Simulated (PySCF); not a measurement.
**Induced dipoles and field energies**

Compound: C11H17N.
Geometry (PBE0-D3(BJ)/def2-SVP, Å), atoms numbered from 1 in this order:
```
atom  x, y, z in Å
N1    -2.277    3.120    0.875
C2    -2.330    1.966    0.956
C3    -2.431    0.508    1.051
C4    -2.976   -0.086   -0.257
C5    -1.941   -0.019   -1.370
C6    -0.642   -0.704   -0.962
C7    -0.030   -0.148    0.333
C8     1.188   -1.017    0.766
C9     2.346   -0.051    1.010
C10    2.086    1.047   -0.013
C11    0.581    1.265    0.112
C12   -1.100   -0.161    1.434
H13   -3.156    0.318    1.860
H14   -3.907    0.426   -0.546
H15   -3.239   -1.138   -0.056
H16   -1.750    1.037   -1.627
H17   -2.344   -0.487   -2.282
H18   -0.836   -1.784   -0.822
H19    0.102   -0.630   -1.774
H20    0.959   -1.646    1.640
H21    1.452   -1.706   -0.054
H22    3.333   -0.529    0.913
H23    2.286    0.372    2.027
H24    2.341    0.683   -1.024
H25    2.668    1.965    0.157
H26    0.145    1.790   -0.751
H27    0.382    1.903    0.987
H28   -0.699    0.289    2.357
H29   -1.342   -1.211    1.675
```

Level: PBE0/def2-SVPD (PySCF); nuclei fixed, core orbitals frozen in the response. Permanent dipole (0.258, -3.962, -0.138) D (1 au = 2.5417 D). Static polarisability (au):

```
x   133.80  -2.48   2.80
y    -2.48 125.91   1.46
z     2.80   1.46 111.95
```

Only the terms in μ and α are kept: μ(F) = μ + αF and ΔE = −μ·F − ½ F·αF.

(1) A field of 0.001 au (0.051 V/Å) is applied along each axis in both senses. Find the induced dipole, the size of the total dipole and the two energy terms.

(2) For the field (0.0004, -0.0008, 0.0005) au, what is the induced dipole, and what angle does it make with the field?

(3) Which field along μ doubles the dipole in that direction (linear response)?

(4) What field makes μF equal to kT at 298 K?

(5) Induction energy −ᾱe²/2R⁴ of a unit charge at 7 Å, the molecule taken as a point?

Answers

(1) 
| field along | induced x (D) | induced y (D) | induced z (D) | total size (D) | −μ·F (kJ/mol) | −½F·αF (kJ/mol) |
| --- | --- | --- | --- | --- | --- | --- |
| +x | 0.340 | -0.006 | 0.007 | 4.015 | -0.267 | -0.176 |
| −x | -0.340 | 0.006 | -0.007 | 3.959 | +0.267 | -0.176 |
| +y | -0.006 | 0.320 | 0.004 | 3.653 | +4.093 | -0.165 |
| −y | 0.006 | -0.320 | -0.004 | 4.293 | -4.093 | -0.165 |
| +z | 0.007 | 0.004 | 0.285 | 3.970 | +0.143 | -0.147 |
| −z | -0.007 | -0.004 | -0.285 | 3.996 | -0.143 | -0.147 |

(2) αF = (0.145, -0.257, 0.142) D, at 4.3° to the field. The polarisability along this direction, F·αF/F², is 125.25 au, against a mean of 123.89 au.

(3) The polarisability along the dipole is 126.34 au, so F = 1.5630 au / 126.34 au = 0.0124 au = 0.64 V/Å; higher-order terms are ignored.

(4) kT = 0.9437 × 10⁻³ Eh, so F = 0.000604 au = 3.1 MV/cm.

(5) R = 13.23 bohr, so the energy is −123.9/(2 × 13.23⁴) Eh = -5.31 kJ/mol. The charge–dipole term at its most favourable orientation, −μe/R², is -23.5 kJ/mol.

Geometry: PBE0-D3(BJ)/def2-SVP, one conformer, isolated molecule.

Cost: the TDDFT PBE0/def2-SVPD run behind this (29 atoms in its input) took 2.7 min on 2 threads of Intel Xeon Platinum 8488C, with a peak memory of 2.1 GiB. The host was shared with other jobs.
